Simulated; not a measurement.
Ru(C5H4Me)(CO)2(CN) (C₉H₇NO₂Ru). The state is a triplet with charge 0. Geometry r2SCAN-D4/def2-SVP; atoms count from 1.

```csv
atom,x (Å),y (Å),z (Å)
Ru1,-0.555,-0.620,-0.482
C2,0.729,1.087,0.502
C3,1.229,2.221,-0.327
C4,-0.555,0.993,1.140
C5,-0.620,-0.250,1.848
C6,0.613,-0.929,1.645
C7,1.409,-0.149,0.756
H8,1.891,1.867,-1.131
H9,1.807,2.923,0.299
H10,0.400,2.785,-0.779
H11,-1.320,1.771,1.138
H12,-1.455,-0.596,2.458
H13,0.861,-1.926,2.011
H14,2.401,-0.409,0.383
C15,-2.241,-0.389,-1.220
O16,-3.292,-0.211,-1.659
C17,-1.044,-2.607,-0.253
O18,-1.401,-3.533,-0.849
C19,0.287,-0.955,-2.227
N20,0.854,-1.074,-3.252
```

In the def2 sets Ru takes a core potential; there is no spin–orbit coupling. At PBE0-D4/def2-TZVP a singlet of charge 0 lies 2.52 eV below the triplet, each at its own geometry.

(1) Estimate the Mulliken populations from the PBE0/def2-TZVP orbitals of the program.

(2) Where does the spin sit?

(3) And the Mayer bond orders between bonded heavy atoms (over 0.3)?

Answers

(1) 
```json
{"atom": "Ru1", "charge (e)": "0.44", "spin (α − β)": "1.24", "d electrons": "6.51"}
{"atom": "C2", "charge (e)": "0.12", "spin (α − β)": "0.17", "d electrons": "–"}
{"atom": "C3", "charge (e)": "-0.44", "spin (α − β)": "-0.01", "d electrons": "–"}
{"atom": "C4", "charge (e)": "-0.22", "spin (α − β)": "0.01", "d electrons": "–"}
{"atom": "C5", "charge (e)": "-0.13", "spin (α − β)": "0.00", "d electrons": "–"}
{"atom": "C6", "charge (e)": "-0.09", "spin (α − β)": "0.21", "d electrons": "–"}
{"atom": "C7", "charge (e)": "-0.16", "spin (α − β)": "-0.05", "d electrons": "–"}
{"atom": "H8", "charge (e)": "0.17", "spin (α − β)": "0.00", "d electrons": "–"}
{"atom": "H9", "charge (e)": "0.15", "spin (α − β)": "0.02", "d electrons": "–"}
{"atom": "H10", "charge (e)": "0.15", "spin (α − β)": "0.00", "d electrons": "–"}
{"atom": "H11", "charge (e)": "0.16", "spin (α − β)": "0.00", "d electrons": "–"}
{"atom": "H12", "charge (e)": "0.15", "spin (α − β)": "0.00", "d electrons": "–"}
{"atom": "H13", "charge (e)": "0.15", "spin (α − β)": "-0.01", "d electrons": "–"}
{"atom": "H14", "charge (e)": "0.17", "spin (α − β)": "0.00", "d electrons": "–"}
{"atom": "C15", "charge (e)": "0.02", "spin (α − β)": "-0.02", "d electrons": "–"}
{"atom": "O16", "charge (e)": "-0.11", "spin (α − β)": "0.00", "d electrons": "–"}
{"atom": "C17", "charge (e)": "-0.02", "spin (α − β)": "0.29", "d electrons": "–"}
{"atom": "O18", "charge (e)": "-0.08", "spin (α − β)": "0.10", "d electrons": "–"}
{"atom": "C19", "charge (e)": "-0.31", "spin (α − β)": "-0.15", "d electrons": "–"}
{"atom": "N20", "charge (e)": "-0.11", "spin (α − β)": "0.20", "d electrons": "–"}
```
Mulliken values and Mayer orders depend strongly on the basis.

(2) Summed by element: Ru 1.24, C 0.44, H 0.02, O 0.10, N 0.20, of 2 unpaired in all. Largest on single atoms: Ru1 1.24, C17 0.29, C6 0.21.

(3) Ru1–C4 0.43 (2.29 Å); Ru1–C5 0.35 (2.36 Å); Ru1–C7 0.36 (2.37 Å); Ru1–C15 1.19 (1.85 Å); Ru1–C17 0.86 (2.06 Å); Ru1–C19 0.92 (1.97 Å); C2–C3 0.96 (1.49 Å); C2–C4 1.21 (1.44 Å); C2–C7 1.22 (1.43 Å); C4–C5 1.20 (1.43 Å); C5–C6 1.27 (1.42 Å); C6–C7 1.27 (1.43 Å); C15–O16 2.25 (1.15 Å); C17–O18 2.27 (1.16 Å); C19–N20 2.84 (1.18 Å).
